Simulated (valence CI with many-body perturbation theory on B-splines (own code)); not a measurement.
## Es77+: magnetic and hyperfine properties of the levels

Computed by relativistic CI+MBPT: four valence electrons over a frozen Dirac-Fock core [Ar], a basis of 9 s, 9 p, 10 d, 8 f, 5 g, 3 h, 1 i functions for each j, with the one-electron correlation potential Σ1, the two-electron term Σ2, the three-electron term Σ3, Breit, model QED; selected CI, second order for the rest (own B-spline code, finite nucleus).

The last digits are not significant, and no measured levels were compared; by estimate large intervals hold to a few tenths of a per cent, small ones and those within an open d or f shell to about a per cent. Only levels of the ground parity were solved; by the run's estimate the other parity begins above the list, which can be wrong where configurations are misplaced.

A/g_I is the dipole constant over the nuclear g factor μ/I (μ in nuclear magnetons, uniformly magnetised nucleus), B/Q the quadrupole constant per barn. Both hold the static response of the core; the bare values leave it out. Large factors of s and p1/2 electrons are usually good to 5 to 10 %; those of open d and f shells near neutrality can be off by tens of per cent, and small factors of p3/2, d and f electrons come from cancelling terms and can be off by a factor of two or in sign, in half-filled shells by more. B is blank for J = 1/2, where it vanishes, and for nearly pure S terms. Energies count from the lowest level. Levels with J = 0 are left out.

Levels are named by their leading jj configuration (3d3/2^4 stands for four electrons in 3d with j = 3/2), which in mixed levels can hold well under half, so a name can repeat and another be missing.

```csv
Level,E (cm⁻¹),g,A/g_I (MHz),A/g_I bare,B/Q (MHz/b),B/Q bare
(3d3/2^3 3d5/2) J=1,2200300,1.480,-35500,-31000,47300,47100
(3d3/2^3 3d5/2) J=4,2318800,1.033,184000,185000,5710,4360
(3d3/2^3 3d5/2) J=2,2386200,1.150,126000,129000,215000,216000
(3d3/2^3 3d5/2) J=3,2418900,1.070,167000,169000,172000,172000
```

Timing: the run behind this took 56 s (wall time) on one thread of AMD EPYC 7R43 (Zen 3). The host was shared with other jobs.
